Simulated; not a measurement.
# A barrier at the coupled-cluster level

Start structure (C₃H₁₈N₂Si₃, singlet), relaxed at PBE0-D4/def2-TZVP:

Si1  (-0.783, 0.103, 0.631)
C2  (0.011, -0.960, 1.944)
C3  (-1.746, 1.500, 1.415)
C4  (-1.901, -0.944, -0.434)
N5  (0.489, 0.796, -0.387)
Si6  (0.102, 1.239, -2.015)
Si7  (2.001, 1.217, 0.344)
H8  (2.297, -2.744, -0.827)
N9  (1.369, -2.471, -1.125)
H10  (-0.766, -1.370, 2.596)
H11  (0.541, -1.798, 1.485)
H12  (0.707, -0.405, 2.577)
H13  (-2.544, 1.115, 2.056)
H14  (-1.096, 2.128, 2.030)
H15  (-2.205, 2.136, 0.653)
H16  (-2.709, -1.352, 0.180)
H17  (-1.345, -1.783, -0.859)
H18  (-2.365, -0.379, -1.247)
H19  (-1.225, 1.911, -2.079)
H20  (0.041, 0.051, -2.912)
H21  (1.140, 2.164, -2.537)
H22  (2.742, 2.144, -0.550)
H23  (1.787, 1.878, 1.661)
H24  (2.853, 0.019, 0.582)
H25  (1.277, -2.736, -2.097)
H26  (1.327, -1.459, -1.086)
(Å)

The step: C₃H₁₅NSi₃ (C[Si](C)(C)N([SiH3])[SiH3]) + NH₃ → C₂H₁₄N₂Si₃ (C[Si](C)(N)N([SiH3])[SiH3]) + CH₄; bonds formed: Si1–N9, C2–H8; bonds broken: Si1–C2, H8–N9. Computed with an electronic-structure code (basis: def2-TZVPP and def2-QZVPP); correlated methods freeze the cores. Extrapolation: Hartree–Fock as exp(−7.88 √X), correlation as X^−2.97. Energies below are by CCSD(T) at an estimated basis limit (MP2 extrapolated from triple and quadruple zeta, plus CCSD(T) − MP2 in triple zeta).

What are the electronic barrier and the energy of the step, from the start structure to the end structure? (To be estimated.)

Computed: Barrier 235.2 kJ/mol; step energy -60.7 kJ/mol (downhill); reverse barrier, their difference, 296.0 kJ/mol. Barrier and step energy count from the start structure, the reverse barrier from the end structure.

The saddle point: One imaginary mode of 953i cm⁻¹.
```tsv
pair	start (Å)	saddle (Å)	end (Å)
Si1–N9	3.79	1.88	1.72
C2–H8	4.01	1.59	1.09
Si1–C2	1.87	2.42	4.22
H8–N9	1.01	1.14	2.80
```

Zero-point energy (harmonic, PBE0-D4): ZPE is 536.9 kJ/mol at the start and 530.5 kJ/mol at the saddle, so the barrier goes from 235.2 to 228.9 kJ/mol.

The T1 diagnostic stays at or below 0.011.

For scale, one of the runs: CCSD(T)/def2-TZVPP, 533 basis functions, launched by `dft run in.yaml --threads 4 --pin off --events-out ev --progress --plain --max-ram 66560MiB --backend cuda --devices 0, --max-vram 37GiB`. The run took 69 s on 4 CPU threads of an AMD EPYC 7R13 and a share of one NVIDIA H100 (shared host), with 2.8 GiB of host memory at its peak.
